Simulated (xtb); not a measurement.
xtb input:

```bash
xtb mol.xyz --gfn 2 --sp --chrg 1 --uhf 0
```
mol.xyz:
```
20

C     -2.18568327    -0.67152098     0.33142705
C     -1.89511966     0.78299962    -0.03500248
C     -0.44680375     1.17112173     0.30208764
C      0.49618287     0.19737720    -0.38604244
C      0.25540963    -1.26240188    -0.00876345
C     -1.20049614    -1.62362237    -0.34370388
S      2.29606510     0.57365878    -0.01264577
H     -2.12895925    -0.79448224     1.41755579
H     -3.20509514    -0.92865547     0.04276610
H     -2.07032284     0.94041247    -1.10326611
H     -2.56613419     1.45998009     0.49445268
H     -0.24576076     2.19753003    -0.01157680
H     -0.29886441     1.11756157     1.38529898
H      0.47728639     0.32084260    -1.47231402
H      0.94404286    -1.92319229    -0.53796498
H      0.42197224    -1.39452759     1.06509435
H     -1.33636074    -1.59397976    -1.42872252
H     -1.37935492    -2.65357035    -0.03412475
H      2.22322429     0.58716659     1.33680516
H      2.28634654     1.92265427    -0.11168588
```

Problem. What final total energy does it print?

Solution. -22.28521 Eh (GFN2-xTB).

It need not be the lowest isomer of its formula.
